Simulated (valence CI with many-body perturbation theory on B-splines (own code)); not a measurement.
# E1 line list for Th LXXV

Computed by relativistic CI+MBPT: six valence electrons over a frozen Dirac-Fock core [Ne], a basis of 9 s, 9 p, 8 d, 6 f, 3 g, 1 h functions for each j, with the one-electron correlation potential Σ1, the two-electron term Σ2, the three-electron term Σ3, Breit, model QED; selected CI, second order for the rest, scaled by the run's own slope (own B-spline code, finite nucleus).

No measured spectrum was set against this ion. As an estimate, large intervals hold to a few tenths of a per cent, small ones and those within an open d or f shell to about a per cent. Among the levels kept, up to 1200 cm⁻¹ of a level comes from second order outside the variational space, and about a tenth of that is noise between levels of different J, which matters for small intervals.

Lines 101 to 150 of 154 in falling wavelength, among levels below 108.34 Ry, chosen from the strongest by gf and those to the six lowest levels. Wavelengths and rates use the calculated energies. Electric multipoles are in the length gauge with retardation, E1 and E2 with the static RPA response of the core. Weak lines are less certain than strong ones. Lines between different terms over intervals too small for the method are left out, as are lines whose strength nearly cancels. The highest levels of a list are the least certain.

Levels are named by their leading jj configuration (3d3/2^4 stands for four electrons in 3d with j = 3/2), which in mixed levels can hold well under half, so a name can repeat and another be missing. Letters in brackets count levels of one name in rising energy.

| λ vac (nm) | Upper | Lower | A (s⁻¹) | S (a.u.) |
| --- | --- | --- | --- | --- |
| 2.071 | (3s^2 3p1/2 3p3/2^3) J=1 | (3s^2 3p1/2^2 3p3/2 3d3/2) J=0 | 4.19e+08 | 5.51e-06 |
| 2.070 | (3s^2 3p1/2 3p3/2^3) J=1 | (3s^2 3p1/2^2 3p3/2 3d3/2) J=1 | 6.75e+08 | 8.87e-06 |
| 2.033 | (3s^2 3p1/2 3p3/2^2 3d5/2) J=1 [b] | (3s^2 3p1/2^2 3d3/2 3d5/2) J=1 | 1.09e+09 | 1.36e-05 |
| 2.031 | (3s^2 3p1/2 3p3/2^3) J=2 | (3s^2 3p1/2^2 3p3/2 3d3/2) J=1 | 2.90e+09 | 6.00e-05 |
| 2.031 | (3s^2 3p1/2 3p3/2^3) J=2 | (3s^2 3p1/2^2 3p3/2 3d3/2) J=3 | 1.95e+07 | 4.02e-07 |
| 2.031 | (3s^2 3p1/2 3p3/2^3) J=1 | (3s^2 3p1/2^2 3p3/2 3d3/2) J=2 | 3.53e+06 | 4.37e-08 |
| 1.993 | (3s^2 3p1/2 3p3/2^3) J=2 | (3s^2 3p1/2^2 3p3/2 3d3/2) J=2 | 2.24e+09 | 4.37e-05 |
| 1.984 | (3s^2 3p1/2 3p3/2^2 3d5/2) J=3 [c] | (3s^2 3p1/2^2 3d3/2 3d5/2) J=2 | 7.00e+08 | 1.89e-05 |
| 1.978 | (3s^2 3p1/2 3p3/2^2 3d5/2) J=2 [c] | (3s^2 3p1/2^2 3d3/2 3d5/2) J=2 | 1.33e+09 | 2.54e-05 |
| 1.976 | (3s^2 3p1/2 3p3/2^2 3d3/2) J=1 [c] | (3s^2 3p1/2^2 3d3/2^2) J=0 | 1.75e+09 | 2.00e-05 |
| 1.941 | (3s^2 3p1/2 3p3/2^2 3d5/2) J=3 [c] | (3s^2 3p1/2^2 3d3/2 3d5/2) J=3 | 1.05e+09 | 2.64e-05 |
| 1.939 | (3s^2 3p1/2 3p3/2^2 3d3/2) J=3 [b] | (3s^2 3p1/2^2 3d3/2^2) J=2 | 2.44e+09 | 6.16e-05 |
| 1.904 | (3s^2 3p1/2 3p3/2^2 3d3/2) J=2 [c] | (3s^2 3p1/2^2 3d3/2^2) J=2 | 1.26e+09 | 2.14e-05 |
| 1.684 | (3s^2 3p1/2^2 3d5/2^2) J=4 | (3s^2 3p1/2^2 3p3/2 3d3/2) J=3 | 3.11e+09 | 6.59e-05 |
| 1.655 | (3s^2 3p1/2^2 3d5/2^2) J=2 | (3s^2 3p1/2^2 3p3/2 3d3/2) J=1 | 3.66e+09 | 4.10e-05 |
| 1.655 | (3s^2 3p1/2^2 3d5/2^2) J=2 | (3s^2 3p1/2^2 3p3/2 3d3/2) J=3 | 1.23e+09 | 1.37e-05 |
| 1.630 | (3s^2 3p1/2^2 3d5/2^2) J=2 | (3s^2 3p1/2^2 3p3/2 3d3/2) J=2 | 1.62e+09 | 1.73e-05 |
| 1.585 | (3s^2 3p1/2^2 3d5/2^2) J=0 | (3s^2 3p1/2^2 3p3/2 3d3/2) J=1 | 2.58e+08 | 5.06e-07 |
| 1.335 | (3s 3p1/2^2 3p3/2^2 3d3/2) J=4 | (3s^2 3p1/2^2 3p3/2 3d5/2) J=3 | 7.11e+10 | 7.51e-04 |
| 1.313 | (3s 3p1/2^2 3p3/2^2 3d3/2) J=3 | (3s^2 3p1/2^2 3p3/2 3d5/2) J=2 | 3.04e+10 | 2.38e-04 |
| 1.297 | (3s 3p1/2^2 3p3/2^2 3d3/2) J=3 | (3s^2 3p1/2^2 3p3/2 3d5/2) J=4 | 3.19e+09 | 2.41e-05 |
| 1.092 | (3s 3p1/2^2 3p3/2^2 3d3/2) J=2 | (3s^2 3p1/2^2 3p3/2 3d3/2) J=1 | 1.04e+12 | 3.33e-03 |
| 1.092 | (3s 3p1/2^2 3p3/2^2 3d3/2) J=2 | (3s^2 3p1/2^2 3p3/2 3d3/2) J=3 | 7.89e+09 | 2.54e-05 |
| 1.087 | (3s 3p1/2^2 3p3/2^2 3d3/2) J=1 | (3s^2 3p1/2^2 3p3/2 3d3/2) J=0 | 1.25e+12 | 2.39e-03 |
| 1.087 | (3s 3p1/2^2 3p3/2^2 3d3/2) J=1 | (3s^2 3p1/2^2 3p3/2 3d3/2) J=1 | 8.96e+11 | 1.71e-03 |
| 1.081 | (3s 3p1/2^2 3p3/2^2 3d3/2) J=2 | (3s^2 3p1/2^2 3p3/2 3d3/2) J=2 | 5.55e+11 | 1.73e-03 |
| 1.081 | (3s 3p1/2^2 3p3/2^2 3d3/2) J=3 | (3s^2 3p1/2^2 3p3/2 3d3/2) J=3 | 1.63e+11 | 7.11e-04 |
| 1.076 | (3s 3p1/2^2 3p3/2^2 3d3/2) J=1 | (3s^2 3p1/2^2 3p3/2 3d3/2) J=2 | 3.49e+10 | 6.43e-05 |
| 1.074 | (3s 3p1/2^2 3p3/2^2 3d3/2) J=4 | (3s^2 3p1/2^2 3p3/2 3d3/2) J=3 | 2.64e+12 | 1.45e-02 |
| 1.070 | (3s 3p1/2^2 3p3/2^2 3d3/2) J=3 | (3s^2 3p1/2^2 3p3/2 3d3/2) J=2 | 2.13e+12 | 9.00e-03 |
| 1.067 | (3s^2 3p1/2 3p3/2^2 3d3/2) J=1 [a] | (3s^2 3p1/2^2 3p3/2^2) J=0 | 1.04e+12 | 1.87e-03 |
| 1.062 | (3s 3p1/2^2 3p3/2^3) J=2 | (3s^2 3p1/2^2 3p3/2^2) J=2 | 4.34e+12 | 1.28e-02 |
| 1.047 | (3s^2 3p1/2 3p3/2^2 3d3/2) J=1 [b] | (3s^2 3p1/2^2 3p3/2^2) J=0 | 1.03e+12 | 1.75e-03 |
| 1.044 | (3s^2 3p1/2 3p3/2^2 3d3/2) J=1 [a] | (3s^2 3p1/2^2 3p3/2^2) J=2 | 2.08e+12 | 3.51e-03 |
| 1.030 | (3s^2 3p1/2 3p3/2^2 3d3/2) J=2 [a] | (3s^2 3p1/2^2 3p3/2^2) J=2 | 5.38e+08 | 1.45e-06 |
| 1.024 | (3s^2 3p1/2 3p3/2^2 3d3/2) J=1 [b] | (3s^2 3p1/2^2 3p3/2^2) J=2 | 1.60e+12 | 2.55e-03 |
| 1.022 | (3s^2 3p1/2 3p3/2^2 3d3/2) J=3 [a] | (3s^2 3p1/2^2 3p3/2^2) J=2 | 2.48e+11 | 9.13e-04 |
| 0.9992 | (3s^2 3p1/2 3p3/2^2 3d3/2) J=2 [b] | (3s^2 3p1/2^2 3p3/2^2) J=2 | 1.04e+12 | 2.56e-03 |
| 0.9887 | (3s^2 3p1/2 3p3/2^2 3d3/2) J=1 [c] | (3s^2 3p1/2^2 3p3/2^2) J=0 | 9.01e+11 | 1.29e-03 |
| 0.9850 | (3s^2 3p1/2 3p3/2^2 3d3/2) J=3 [b] | (3s^2 3p1/2^2 3p3/2^2) J=2 | 1.43e+13 | 4.72e-02 |
| 0.9759 | (3s^2 3p1/2 3p3/2^2 3d3/2) J=1 [d] | (3s^2 3p1/2^2 3p3/2^2) J=0 | 2.06e+13 | 2.83e-02 |
| 0.9758 | (3s^2 3p1/2 3p3/2^2 3d3/2) J=2 [c] | (3s^2 3p1/2^2 3p3/2^2) J=2 | 2.24e+13 | 5.14e-02 |
| 0.9689 | (3s^2 3p1/2 3p3/2^2 3d3/2) J=1 [c] | (3s^2 3p1/2^2 3p3/2^2) J=2 | 2.10e+13 | 2.83e-02 |
| 0.9566 | (3s^2 3p1/2 3p3/2^2 3d3/2) J=1 [d] | (3s^2 3p1/2^2 3p3/2^2) J=2 | 1.22e+13 | 1.58e-02 |
| 0.8868 | (3s^2 3p1/2 3p3/2^2 3d5/2) J=1 [a] | (3s^2 3p1/2^2 3p3/2^2) J=0 | 3.03e+10 | 3.13e-05 |
| 0.8844 | (3s^2 3p1/2 3p3/2^2 3d5/2) J=3 [a] | (3s^2 3p1/2^2 3p3/2^2) J=2 | 7.29e+09 | 1.74e-05 |
| 0.8708 | (3s^2 3p1/2 3p3/2^2 3d5/2) J=1 [a] | (3s^2 3p1/2^2 3p3/2^2) J=2 | 1.37e+09 | 1.34e-06 |
| 0.8638 | (3s^2 3p1/2 3p3/2^2 3d5/2) J=1 [b] | (3s^2 3p1/2^2 3p3/2^2) J=0 | 1.17e+10 | 1.12e-05 |
| 0.8576 | (3s^2 3p1/2 3p3/2^2 3d5/2) J=2 [a] | (3s^2 3p1/2^2 3p3/2^2) J=2 | 3.90e+08 | 6.06e-07 |
| 0.8527 | (3s^2 3p1/2 3p3/2^2 3d5/2) J=3 [b] | (3s^2 3p1/2^2 3p3/2^2) J=2 | 3.40e+07 | 7.28e-08 |

Cost: the run behind this took 7.2 min (wall time) on one thread of Intel Xeon at 2.3 GHz. The host was shared, so the time is rough.
